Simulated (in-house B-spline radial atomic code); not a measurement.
# Ac6+: [Xe] 4f14 5d10 6s1 6p4 (with a hole in an inner shell)

Computed with an all-electron radial atomic-structure program (B-spline basis): Dirac-Hartree-Fock, average of configuration, Fermi nucleus of rms radius 5.66974 fm.

Screening seen three ways: the hydrogenic charge with the same mean radius, Z_r = [3n² - l(l+1)]/(2<r>), the one with the same energy, Z_e = n√(-2ε), and Slater's rules. Values are occupation-weighted means over j. An effective charge above Z reflects the relativistic contraction of the inner shells.

```csv
shell,electrons,ε (eV),<r> (bohr),Z_r,Z_e,Slater
1s,2,-107580,0.01433,104.66,88.92,88.70
2s,2,-20076,0.05943,100.96,76.83,84.85
2p,6,-17142,0.05492,91.05,70.99,84.85
3s,2,-5136,0.1544,87.41,58.29,77.75
3p,6,-4289.3,0.1572,79.49,53.27,77.75
3d,10,-3396.4,0.1443,72.75,47.40,67.85
4s,2,-1369.4,0.3373,71.15,40.13,61.25
4p,6,-1084.3,0.3594,63.99,35.71,61.25
4d,10,-747.56,0.3762,55.83,29.65,49.85
4f,14,-398.94,0.3782,47.59,21.66,38.45
5s,2,-357.88,0.7196,52.11,25.64,31.35
5p,6,-267.92,0.8012,45.56,22.19,31.35
5d,10,-156.66,0.9499,36.32,16.97,17.85
6s,1,-108.9,1.541,35.05,16.98,12.30
6p,4,-82.169,1.786,29.68,14.75,12.30
```

The least bound orbital is 6p3/2 at -79.24 eV, and it is also the most diffuse (<r> = 1.838 bohr).

Spin-orbit splittings of the orbital energies (j = l + 1/2 above j = l - 1/2 when positive): 2p 3254 eV, 3p 751.2 eV, 3d 153.7 eV, 4p 194.9 eV, 4d 36.43 eV, 4f 9.067 eV, 5p 43.82 eV, 5d 6.566 eV, 6p 8.774 eV.

For the 1s electron the small component carries 11.8 % of the norm, the zero-frequency Breit interaction raises the level by 455 eV, self-energy by 306.4 eV, and vacuum polarisation lowers it by 72.86 eV.

Timing: the calculation behind this took 1.5 s of wall time on one thread (processor not recorded).
